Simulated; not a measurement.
Consider the cleavage of the Si–Ge bond: `C=C[SiH](O)[GeH2][OH]` + HI → `C=C[SiH](O)I` + `[OH][GeH3]`.

Gas-phase electronic energies from the program, PBE0-D4/def2-TZVP geometries. CCSD(T)/CBS adds triple-zeta CCSD(T) − MP2 to the extrapolated MP2 energy (def2 sets, frozen cores). Elements past krypton have def2 core potentials. For Ge, I outer-core shells are correlated without core-valence functions, which leaves a few kJ/mol of doubt a bond. Scalar relativity is left out up to krypton. One conformer a species, not always the lowest.

```json
{"species": "`C=C[SiH](O)[GeH2][OH]`", "CCSD(T)/CBS(def2) energy (Eh)": "-2596.51188"}
{"species": "HI", "CCSD(T)/CBS(def2) energy (Eh)": "-298.03592"}
{"species": "`C=C[SiH](O)I`", "CCSD(T)/CBS(def2) energy (Eh)": "-740.88350"}
{"species": "`[OH][GeH3]`", "CCSD(T)/CBS(def2) energy (Eh)": "-2153.69723"}
```

Q: Work out ΔE.

A: ΔE = (-740.88350) + (-2153.69723) − (-2596.51188) − (-298.03592) = -0.03293 Eh = -0.90 eV.

Largest T1 diagnostic among the species: 0.012.

The D4 term adds +0.03 eV with B3LYP and +0.02 eV with PBE0; it sums over pairs of atoms, weighted by their polarisabilities, and B3LYP, whose exchange is more repulsive, gets the larger term. From PBE to PBE0 (25 % exact exchange), in def2-TZVPP and without D4, ΔE moves by −0.07 eV.

B3LYP here is the variant with VWN-RPA as its local correlation; programs differ in this.

Wall-clock times of runs on species here (2 to 14 atoms): PBE0-D4/def2-TZVPP single point (4 runs), 0.35 to 3 s each on 2 to 4 threads, plus one NVIDIA H100 GPU for one of the runs; PBE0-D4/def2-TZVP relaxation (4 runs), 2 to 55 s each on 2 to 4 threads, plus one NVIDIA H100 GPU for one of the runs. They ran on various AMD EPYC, Arm Neoverse and Intel Xeon processors (where recorded). Some hosts and some GPUs were shared, and the program was a development build.
